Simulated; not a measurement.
Q: These are the eigenvalues of the occupied orbitals of an atom or ion with whole-number occupations (eV). All-electron calculation, Dirac Kohn-Sham, PBE, spin-unpolarised, spherical densities, finite nucleus; Fermi nuclear charge, rms radius of each element as measured or else 0.836 A^(1/3) + 0.57 fm. Program: a radial shooting solver on a logarithmic mesh with Libxc functionals.

orbital  eigenvalue
1s1/2     -169413.4
2s1/2     -33801.05
2p1/2     -32860.54
2p3/2     -24470.56
3s1/2     -9055.734
3p1/2     -8603.549
3p3/2     -6596.429
3d3/2     -5887.475
3d5/2     -5525.196
4s1/2     -2632.645
4p1/2     -2415.368
4p3/2     -1853.929
4d3/2     -1514.135
4d5/2     -1419.162
4f5/2     -972.2284
4f7/2     -944.8270
5s1/2     -768.9173
5p1/2     -674.5078
5p3/2     -518.8096
5d3/2     -380.3414
5d5/2     -357.3921
6s1/2     -247.3004
6p1/2     -213.4711
5f5/2     -196.0196
5f7/2     -191.3919
6p3/2     -178.1014

Which element is it, and in what charge state? The configuration may be excited. Open shells, if any, fill j = l - 1/2 first.

A: Z = 107, bohrium, charge +10: Bh10+ in [Rn] 5f11. The list shows which subshells hold electrons but not how many an open one holds; the 1s level, -6225.8 hartree, gives Z - s = 111.6 by -(Z - s)^2/2, which with screening and relativity narrows Z to a few neighbours, and the depths of the outer levels then fix element, charge and occupations together.

The run behind this took 0.15 s on one thread (processor not recorded).
